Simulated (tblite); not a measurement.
Compound: C7H9BBrF.
Numbering: `[F:1][BH:2][C:3]#[C:4][C@H:5]([Br:6])[CH:7]1[CH2:8][CH2:9][CH2:10]1` (hydrogens: H11 on B2; H12 on C5; H13 on C7; H14, H15 on C8; H16, H17 on C9; H18, H19 on C10)

Computed with GFN2-xTB (tblite), gas phase: L-BFGS steps from a force-field or distance-geometry start until the largest atomic force falls under 0.01 eV/Å.

The end geometry, which sets the zero of energy:
```
atom  x, y, z in Å
F1      4.1354    2.1276    1.0339
B2      4.0873    0.8563    0.6959
C3      2.7453    0.1794    0.5549
C4      1.6684   -0.3627    0.4639
C5      0.4091   -1.0339    0.3164
Br6     0.7133   -2.8164   -0.5431
C7     -0.5825   -0.2388   -0.5158
C8     -2.0078   -0.8177   -0.5606
C9     -2.5441    0.4437    0.1358
C10    -1.1200    1.0199    0.1941
H11     5.1042    0.2970    0.5187
H12    -0.0072   -1.2784    1.2979
H13    -0.1525   -0.0417   -1.4997
H14    -2.3899   -0.9818   -1.5653
H15    -2.1327   -1.7373    0.0085
H16    -3.2357    1.0263   -0.4680
H17    -2.9972    0.2632    1.1083
H18    -0.7277    1.1643    1.1994
H19    -0.9757    1.9402   -0.3665
```

Question: These geometries come from the run, each turned onto the end geometry. Order them by energy, lowest first.
A.
```
atom  x, y, z in Å
F1      4.0680    2.1925    0.7651
B2      4.0507    0.8770    0.7176
C3      2.7287    0.1631    0.5674
C4      1.6612   -0.3941    0.4605
C5      0.4058   -1.0674    0.2884
Br6     0.7267   -2.8252   -0.6143
C7     -0.5819   -0.2518   -0.5272
C8     -2.0180   -0.8039   -0.5581
C9     -2.5195    0.4575    0.1643
C10    -1.0859    1.0110    0.1996
H11     5.0777    0.3144    0.7965
H12    -0.0163   -1.3404    1.2596
H13    -0.1591   -0.0540   -1.5140
H14    -2.4165   -0.9448   -1.5599
H15    -2.1514   -1.7304   -0.0020
H16    -3.2161    1.0574   -0.4163
H17    -2.9537    0.2712    1.1441
H18    -0.6723    1.1462    1.1979
H19    -0.9381    1.9308   -0.3604
```
B.
```
atom  x, y, z in Å
F1      4.1021    2.2766    0.7418
B2      4.0533    0.9158    0.7389
C3      2.7365    0.1531    0.5865
C4      1.6630   -0.4230    0.4441
C5      0.3984   -1.1044    0.2929
Br6     0.7138   -2.8127   -0.6219
C7     -0.5770   -0.2623   -0.5336
C8     -2.0192   -0.8074   -0.5651
C9     -2.5137    0.4553    0.1662
C10    -1.0746    1.0030    0.2014
H11     5.0599    0.2719    0.8078
H12    -0.0288   -1.3418    1.2899
H13    -0.2081   -0.0323   -1.5407
H14    -2.4119   -0.8851   -1.5807
H15    -2.1702   -1.7054    0.0412
H16    -3.1769    1.0650   -0.4491
H17    -2.9015    0.2417    1.1645
H18    -0.6971    1.0939    1.2240
H19    -0.9580    1.9072   -0.3993
```
C.
```
atom  x, y, z in Å
F1      4.0868    2.2002    0.7445
B2      4.0421    0.8870    0.7214
C3      2.7151    0.1890    0.5810
C4      1.6676   -0.3989    0.4641
C5      0.4150   -1.0705    0.2822
Br6     0.7145   -2.8354   -0.6190
C7     -0.5789   -0.2581   -0.5264
C8     -2.0176   -0.8037   -0.5586
C9     -2.5141    0.4570    0.1643
C10    -1.0805    1.0033    0.2003
H11     5.0578    0.3125    0.8130
H12    -0.0087   -1.3387    1.2517
H13    -0.1707   -0.0593   -1.5171
H14    -2.4171   -0.9329   -1.5608
H15    -2.1703   -1.7268   -0.0038
H16    -3.2071    1.0630   -0.4129
H17    -2.9420    0.2684    1.1455
H18    -0.6724    1.1329    1.1998
H19    -0.9298    1.9202   -0.3605
```
D.
```
atom  x, y, z in Å
F1      4.0931    2.2108    0.7435
B2      4.0427    0.8925    0.7252
C3      2.7257    0.1820    0.5837
C4      1.6756   -0.4053    0.4619
C5      0.4134   -1.0690    0.2883
Br6     0.7134   -2.8334   -0.6216
C7     -0.5810   -0.2604   -0.5267
C8     -2.0195   -0.8004   -0.5580
C9     -2.5098    0.4558    0.1632
C10    -1.0815    0.9982    0.1990
H11     5.0462    0.3091    0.8110
H12    -0.0148   -1.3385    1.2589
H13    -0.1858   -0.0519   -1.5199
H14    -2.4145   -0.9171   -1.5633
H15    -2.1709   -1.7147    0.0077
H16    -3.1935    1.0606   -0.4218
H17    -2.9258    0.2605    1.1459
H18    -0.6831    1.1200    1.2020
H19    -0.9399    1.9103   -0.3701
```
E.
```
atom  x, y, z in Å
F1      4.0967    2.2280    0.7428
B2      4.0467    0.9054    0.7301
C3      2.7291    0.1711    0.5847
C4      1.6747   -0.4112    0.4564
C5      0.4081   -1.0782    0.2910
Br6     0.7134   -2.8274   -0.6223
C7     -0.5803   -0.2620   -0.5283
C8     -2.0209   -0.8024   -0.5604
C9     -2.5108    0.4557    0.1640
C10    -1.0793    0.9994    0.1997
H11     5.0482    0.2974    0.8096
H12    -0.0201   -1.3396    1.2694
H13    -0.1949   -0.0448   -1.5269
H14    -2.4129   -0.9049   -1.5681
H15    -2.1705   -1.7091    0.0192
H16    -3.1856    1.0609   -0.4310
H17    -2.9154    0.2539    1.1507
H18    -0.6893    1.1099    1.2082
H19    -0.9471    1.9071   -0.3801
```

Answer: A (0.002 eV), C (0.008 eV), D (0.024 eV), E (0.048 eV), B (0.211 eV).

In the order of the answer:

```tsv
step	E above end (eV)	largest force (eV/Å)	rms force component (eV/Å)	rms distance from end (Å)	rms bond change (Å)	bond most changed (Å)
31	0.002	0.02	0.006	0.101	0.000	C5–C7 -0.001
7	0.008	0.19	0.049	0.110	0.002	B2–C3 -0.004
5	0.024	0.27	0.093	0.111	0.005	B2–H11 -0.010
4	0.048	0.42	0.118	0.113	0.004	F1–B2 +0.007
1	0.211	1.77	0.431	0.120	0.017	F1–B2 +0.045
```

The cost below is that of the whole relaxation. On Intel Xeon Platinum 8259CL at 2.50 GHz, one thread, shared host, this took 0.98 s of wall time.
